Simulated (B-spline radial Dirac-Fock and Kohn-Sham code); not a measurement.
How the binding energies of Np¹³⁺ add up

System: neptunium as Np¹³⁺, [Xe] 4f14 5d10 6s2; nuclear rms radius 5.7436 fm (A = 237).

Input of the calculation (task.json; shells as n, l, electrons):

```json
{"items": [{
  "Z": 93,
  "q": 13,
  "cfg": [[1, 0, 2], [2, 0, 2], [2, 1, 6], [3, 0, 2], [3, 1, 6], [3, 2, 10], [4, 0, 2], [4, 1, 6], [4, 2, 10], [4, 3, 14], [5, 0, 2], [5, 1, 6], [5, 2, 10], [6, 0, 2]],
  "A": 237,
  "rrms": 5.7436,
  "do": ["binding"]
}]}
```

Run with: `python xray_run.py task.json out`

The computed values come from a radial atomic solver: Dirac-Fock (average of configuration) total-energy differences with a finite nucleus, the Breit interaction including its frequency dependence, and self-energy and vacuum-polarisation corrections. The model has no electron correlation. Energies are counted from the vacuum level.

All terms are in eV, carry their sign (relaxation lowers the binding energy) and add up to the binding energy; ⟨r⟩ is the mean radius of the orbital in the initial state.

```csv
subshell,−ε (Koopmans),relaxation,Gaunt,retardation,QED,binding energy,⟨r⟩ (bohr)
1s,119755.7,-99.09,-551.67,53.36,-266.09,118892.2,0.013
2s,22823.9,-56.80,-67.42,5.26,-44.30,22660.6,0.056
2p1/2,21997.4,-62.71,-113.70,10.80,-3.66,21828.2,0.045
2p3/2,17954.0,-56.42,-71.71,17.18,-5.81,17837.2,0.055
3s,6028.2,-29.53,-13.39,1.05,-10.42,5975.9,0.145
3p1/2,5652.9,-31.16,-22.59,1.75,-1.16,5599.8,0.136
3p3/2,4709.1,-27.74,-13.77,3.48,-1.55,4669.5,0.154
3d3/2,4119.6,-31.45,-10.08,0.99,0.74,4079.8,0.133
3d5/2,3930.7,-30.33,-7.08,1.08,0.27,3894.6,0.139
4s,1749.9,-10.92,-3.11,0.25,-2.77,1733.4,0.314
4p1/2,1578.9,-11.10,-5.33,0.40,-0.23,1562.7,0.312
4p3/2,1328.0,-9.40,-2.93,0.84,-0.35,1316.2,0.348
4d3/2,1055.6,-9.68,-1.68,0.14,0.23,1044.6,0.344
4d5/2,1009.3,-9.19,-0.97,0.17,0.12,999.4,0.355
4f5/2,649.8,-10.03,0.05,-0.09,0.21,640.0,0.343
4f7/2,637.8,-9.76,0.38,-0.08,0.17,628.5,0.348
5s,564.9,-2.32,-0.72,0.06,-0.69,561.2,0.652
5p1/2,494.5,-2.21,-1.20,0.08,-0.03,491.2,0.677
5p3/2,433.0,-1.71,-0.62,0.20,-0.06,430.8,0.746
5d3/2,324.9,-1.46,-0.25,0.02,0.07,323.3,0.814
5d5/2,315.3,-1.33,-0.11,0.03,0.05,313.9,0.837
6s,233.9,-0.31,-0.21,0.02,-0.20,233.2,1.271
```

For the deepest level, K (1s), the Breit terms make up -0.419 % of the binding energy, QED -0.224 % and orbital relaxation -0.083 %.

Going to the tabulated ground configuration of the next ion removes an electron from P1 (6s), computed at 233.2 eV. NIST lists 233 ± 3 eV as the ionisation energy of this species (theoretical), -0.24 eV from the computed value, within the stated uncertainty.
